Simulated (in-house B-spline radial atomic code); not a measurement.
Whole-atom quantities along the 3-electron series, configuration [He] 2s1. Breit and QED terms are first order and not part of the total energy; the density at the nucleus is averaged over the nuclear charge. Computed with an all-electron radial atomic-structure program (B-spline basis): Dirac-Hartree-Fock, average of the configuration, finite nuclei.

For ions that NIST doesn't list, the configuration is carried over from the isoelectronic series.

```json
{"ion": "At82+", "Z": "85", "E/Z² (Eh)": "-1.2495", "Σ<r²> (bohr²)": "0.0050866", "n(0)/Z³ (bohr⁻³)": "4.5476", "Lamb diamagnetic shielding (ppm)": "4312.99", "repulsion over attraction": "0.0050089", "Breit energy (eV)": "278.28", "self-energy (eV)": "558.55", "vacuum polarisation (eV)": "-124.34", "Dirac less non-relativistic energy (Eh)": "-986.34"}
{"ion": "Rn83+", "Z": "86", "E/Z² (Eh)": "-1.2538", "Σ<r²> (bohr²)": "0.0049263", "n(0)/Z³ (bohr⁻³)": "4.6915", "Lamb diamagnetic shielding (ppm)": "4395.78", "repulsion over attraction": "0.0049412", "Breit energy (eV)": "289.43", "self-energy (eV)": "584.76", "vacuum polarisation (eV)": "-132.11", "Dirac less non-relativistic energy (Eh)": "-1039.89"}
{"ion": "Fr84+", "Z": "87", "E/Z² (Eh)": "?", "Σ<r²> (bohr²)": "?", "n(0)/Z³ (bohr⁻³)": "?", "Lamb diamagnetic shielding (ppm)": "?", "repulsion over attraction": "?", "Breit energy (eV)": "?", "self-energy (eV)": "?", "vacuum polarisation (eV)": "?", "Dirac less non-relativistic energy (Eh)": "?"}
{"ion": "Ra85+", "Z": "88", "E/Z² (Eh)": "-1.2626", "Σ<r²> (bohr²)": "0.0046216", "n(0)/Z³ (bohr⁻³)": "5.1178", "Lamb diamagnetic shielding (ppm)": "4567.67", "repulsion over attraction": "0.0048088", "Breit energy (eV)": "312.86", "self-energy (eV)": "640.46", "vacuum polarisation (eV)": "-149.32", "Dirac less non-relativistic energy (Eh)": "-1155.1"}
{"ion": "Ac86+", "Z": "89", "E/Z² (Eh)": "?", "Σ<r²> (bohr²)": "?", "n(0)/Z³ (bohr⁻³)": "?", "Lamb diamagnetic shielding (ppm)": "?", "repulsion over attraction": "?", "Breit energy (eV)": "?", "self-energy (eV)": "?", "vacuum polarisation (eV)": "?", "Dirac less non-relativistic energy (Eh)": "?"}
{"ion": "Th87+", "Z": "90", "E/Z² (Eh)": "-1.2718", "Σ<r²> (bohr²)": "0.0043371", "n(0)/Z³ (bohr⁻³)": "5.5762", "Lamb diamagnetic shielding (ppm)": "4747.29", "repulsion over attraction": "0.0046814", "Breit energy (eV)": "337.77", "self-energy (eV)": "700.91", "vacuum polarisation (eV)": "-168.66", "Dirac less non-relativistic energy (Eh)": "-1280.95"}
{"ion": "Pa88+", "Z": "91", "E/Z² (Eh)": "-1.2767", "Σ<r²> (bohr²)": "0.0042016", "n(0)/Z³ (bohr⁻³)": "5.8902", "Lamb diamagnetic shielding (ppm)": "4840.88", "repulsion over attraction": "0.004619", "Breit energy (eV)": "350.86", "self-energy (eV)": "733.06", "vacuum polarisation (eV)": "-179.4", "Dirac less non-relativistic energy (Eh)": "-1348.6"}
{"ion": "U89+", "Z": "92", "E/Z² (Eh)": "-1.2815", "Σ<r²> (bohr²)": "0.004071", "n(0)/Z³ (bohr⁻³)": "6.0812", "Lamb diamagnetic shielding (ppm)": "4935.42", "repulsion over attraction": "0.0045585", "Breit energy (eV)": "364.27", "self-energy (eV)": "766.58", "vacuum polarisation (eV)": "-190.41", "Dirac less non-relativistic energy (Eh)": "-1418.4"}
{"ion": "Np90+", "Z": "93", "E/Z² (Eh)": "-1.2866", "Σ<r²> (bohr²)": "0.003944", "n(0)/Z³ (bohr⁻³)": "6.4504", "Lamb diamagnetic shielding (ppm)": "5033.89", "repulsion over attraction": "0.004498", "Breit energy (eV)": "378.21", "self-energy (eV)": "801.57", "vacuum polarisation (eV)": "-202.58", "Dirac less non-relativistic energy (Eh)": "-1492.44"}
{"ion": "Pu91+", "Z": "94", "E/Z² (Eh)": "-1.2917", "Σ<r²> (bohr²)": "0.0038217", "n(0)/Z³ (bohr⁻³)": "6.6665", "Lamb diamagnetic shielding (ppm)": "5133.13", "repulsion over attraction": "0.0044396", "Breit energy (eV)": "392.46", "self-energy (eV)": "838.1", "vacuum polarisation (eV)": "-214.98", "Dirac less non-relativistic energy (Eh)": "-1568.64"}
{"ion": "Am92+", "Z": "95", "E/Z² (Eh)": "-1.297", "Σ<r²> (bohr²)": "0.0037029", "n(0)/Z³ (bohr⁻³)": "6.9915", "Lamb diamagnetic shielding (ppm)": "5235.88", "repulsion over attraction": "0.0043816", "Breit energy (eV)": "407.22", "self-energy (eV)": "876.21", "vacuum polarisation (eV)": "-228.45", "Dirac less non-relativistic energy (Eh)": "-1648.89"}
{"ion": "Cm93+", "Z": "96", "E/Z² (Eh)": "-1.3025", "Σ<r²> (bohr²)": "0.0035875", "n(0)/Z³ (bohr⁻³)": "7.4148", "Lamb diamagnetic shielding (ppm)": "5342.19", "repulsion over attraction": "0.004324", "Breit energy (eV)": "422.51", "self-energy (eV)": "915.93", "vacuum polarisation (eV)": "-243.04", "Dirac less non-relativistic energy (Eh)": "-1733.3"}
{"ion": "Bk94+", "Z": "97", "E/Z² (Eh)": "-1.308", "Σ<r²> (bohr²)": "0.0034759", "n(0)/Z³ (bohr⁻³)": "7.7953", "Lamb diamagnetic shielding (ppm)": "5450.7", "repulsion over attraction": "0.0042677", "Breit energy (eV)": "438.23", "self-energy (eV)": "957.34", "vacuum polarisation (eV)": "-258.32", "Dirac less non-relativistic energy (Eh)": "-1821.01"}
{"ion": "Cf95+", "Z": "98", "E/Z² (Eh)": "-1.3137", "Σ<r²> (bohr²)": "0.0033678", "n(0)/Z³ (bohr⁻³)": "8.1742", "Lamb diamagnetic shielding (ppm)": "5561.95", "repulsion over attraction": "0.0042123", "Breit energy (eV)": "454.43", "self-energy (eV)": "1000.46", "vacuum polarisation (eV)": "-274.49", "Dirac less non-relativistic energy (Eh)": "-1912.47"}
{"ion": "Es96+", "Z": "99", "E/Z² (Eh)": "-1.3196", "Σ<r²> (bohr²)": "0.0032628", "n(0)/Z³ (bohr⁻³)": "8.5966", "Lamb diamagnetic shielding (ppm)": "5676.56", "repulsion over attraction": "0.0041577", "Breit energy (eV)": "471.14", "self-energy (eV)": "1045.39", "vacuum polarisation (eV)": "-291.77", "Dirac less non-relativistic energy (Eh)": "-2008.14"}
{"ion": "Fm97+", "Z": "100", "E/Z² (Eh)": "-1.3256", "Σ<r²> (bohr²)": "0.0031611", "n(0)/Z³ (bohr⁻³)": "9.0165", "Lamb diamagnetic shielding (ppm)": "5794.16", "repulsion over attraction": "0.004104", "Breit energy (eV)": "488.37", "self-energy (eV)": "1092.24", "vacuum polarisation (eV)": "-310.05", "Dirac less non-relativistic energy (Eh)": "-2107.87"}
{"ion": "Md98+", "Z": "101", "E/Z² (Eh)": "-1.3318", "Σ<r²> (bohr²)": "0.0030623", "n(0)/Z³ (bohr⁻³)": "9.4927", "Lamb diamagnetic shielding (ppm)": "5915.58", "repulsion over attraction": "0.0040509", "Breit energy (eV)": "506.16", "self-energy (eV)": "1141.14", "vacuum polarisation (eV)": "-329.62", "Dirac less non-relativistic energy (Eh)": "-2212.27"}
{"ion": "No99+", "Z": "102", "E/Z² (Eh)": "-1.3381", "Σ<r²> (bohr²)": "0.0029663", "n(0)/Z³ (bohr⁻³)": "9.9999", "Lamb diamagnetic shielding (ppm)": "6040.69", "repulsion over attraction": "0.0039985", "Breit energy (eV)": "524.51", "self-energy (eV)": "1192.23", "vacuum polarisation (eV)": "-350.48", "Dirac less non-relativistic energy (Eh)": "-2321.33"}
{"ion": "Lr100+", "Z": "103", "E/Z² (Eh)": "-1.3446", "Σ<r²> (bohr²)": "0.0028733", "n(0)/Z³ (bohr⁻³)": "10.487", "Lamb diamagnetic shielding (ppm)": "6169", "repulsion over attraction": "0.0039471", "Breit energy (eV)": "543.4", "self-energy (eV)": "1245.65", "vacuum polarisation (eV)": "-372.47", "Dirac less non-relativistic energy (Eh)": "-2434.83"}
{"ion": "Rf101+", "Z": "104", "E/Z² (Eh)": "-1.3513", "Σ<r²> (bohr²)": "0.0027828", "n(0)/Z³ (bohr⁻³)": "11.059", "Lamb diamagnetic shielding (ppm)": "6302.02", "repulsion over attraction": "0.0038961", "Breit energy (eV)": "562.95", "self-energy (eV)": "1301.59", "vacuum polarisation (eV)": "-396.15", "Dirac less non-relativistic energy (Eh)": "-2553.82"}
{"ion": "Db102+", "Z": "105", "E/Z² (Eh)": "?", "Σ<r²> (bohr²)": "?", "n(0)/Z³ (bohr⁻³)": "?", "Lamb diamagnetic shielding (ppm)": "?", "repulsion over attraction": "?", "Breit energy (eV)": "?", "self-energy (eV)": "?", "vacuum polarisation (eV)": "?", "Dirac less non-relativistic energy (Eh)": "?"}
{"ion": "Sg103+", "Z": "106", "E/Z² (Eh)": "-1.3653", "Σ<r²> (bohr²)": "0.0026093", "n(0)/Z³ (bohr⁻³)": "12.321", "Lamb diamagnetic shielding (ppm)": "6581.23", "repulsion over attraction": "0.003796", "Breit energy (eV)": "603.94", "self-energy (eV)": "1421.94", "vacuum polarisation (eV)": "-448.37", "Dirac less non-relativistic energy (Eh)": "-2808.03"}
{"ion": "Bh104+", "Z": "107", "E/Z² (Eh)": "-1.3726", "Σ<r²> (bohr²)": "0.0025262", "n(0)/Z³ (bohr⁻³)": "13.016", "Lamb diamagnetic shielding (ppm)": "6727.91", "repulsion over attraction": "0.0037468", "Breit energy (eV)": "625.44", "self-energy (eV)": "1486.82", "vacuum polarisation (eV)": "-477.15", "Dirac less non-relativistic energy (Eh)": "-2943.75"}
```

Task: Fill in the row of Fr84+.

Result: E/Z² (Eh): -1.2581; Σ<r²> (bohr²): 0.0047713; n(0)/Z³ (bohr⁻³): 4.9036; Lamb diamagnetic shielding (ppm): 4480.82; repulsion over attraction: 0.0048743; Breit energy (eV): 300.97; self-energy (eV): 612.04; vacuum polarisation (eV): -140.47; Dirac less non-relativistic energy (Eh): -1096.23.

Task: Fill in the row of Ac86+.

Result: E/Z² (Eh): -1.2672; Σ<r²> (bohr²): 0.0044767; n(0)/Z³ (bohr⁻³): 5.3819; Lamb diamagnetic shielding (ppm): 4656.82; repulsion over attraction: 0.0047443; Breit energy (eV): 325.15; self-energy (eV): 670.07; vacuum polarisation (eV): -158.81; Dirac less non-relativistic energy (Eh): -1216.87.

Task: Fill in the row of Db102+.

Result: E/Z² (Eh): -1.3582; Σ<r²> (bohr²): 0.0026948; n(0)/Z³ (bohr⁻³): 11.669; Lamb diamagnetic shielding (ppm): 6439.35; repulsion over attraction: 0.0038457; Breit energy (eV): 583.12; self-energy (eV): 1360.28; vacuum polarisation (eV): -421.41; Dirac less non-relativistic energy (Eh): -2678.14.

Task: With what power of Z does the column «vacuum polarisation (eV)» change over this range?

Result: A fit of the logarithm of its size against log Z from Z = 85 to 107 has slope 5.84.

Cost: 46 timed runs behind this needed 0.02 to 0.31 s of wall time each (median 0.09 s), on one thread (processor not recorded).
